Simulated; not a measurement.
Gas-phase electronic energies from the program, PBE0-D4/def2-TZVP geometries. CCSD(T)/CBS is the MP2 limit (def2-TZVPP, def2-QZVPP) plus CCSD(T) − MP2 in def2-TZVPP, frozen cores. This one scheme is used for every species. Functionals use def2-TZVPP. Each species was taken in one conformer, which may not be the lowest.

`OC(F)O[SiH2]F` + H₂ → `OCO[SiH2]F` + H–F  (hydrogenolysis of a C–F bond)

| level | ΔE (kJ/mol) |
| --- | --- |
| r2SCAN-D4 | -24.7 |
| ωB97X-V | -29.5 |
| B2PLYP | -37.4 |
| CCSD/CBS(def2) | -47.8 |

**Question.** What does CCSD(T)/CBS give? (An estimate is asked.)

**Answer.** Computed: -45.0 kJ/mol. The listed levels differ from it by 20.3, 15.5, 7.6, -2.8 kJ/mol.

Largest T1 diagnostic among the species: 0.012.

From PBE to PBE0 (25 % exact exchange), in def2-TZVPP and without D4, ΔE moves by −4.5 kJ/mol. In def2-TZVPP, CCSD(T) changes the Hartree–Fock value by −3.2 kJ/mol (the triples alone add +2.8 kJ/mol) and MP2 changes it by −7.2 kJ/mol.

CCSD(T)/CBS has its own doubt, a few kJ/mol and more with outer-core shells, so smaller differences from it don't rank the levels.

Wall times of runs on species here (2 to 10 atoms): CCSD(T)/def2-QZVPP single point (2 runs), 0.15 to 0.75 s each on 2 threads; CCSD(T)/def2-TZVPP single point (4 runs), 0.1 s to 2.6 min each on 2 to 4 threads. They ran on Arm Neoverse V1 or Intel Xeon Platinum 8488C (where recorded). Some hosts were shared, and the program was a development build.
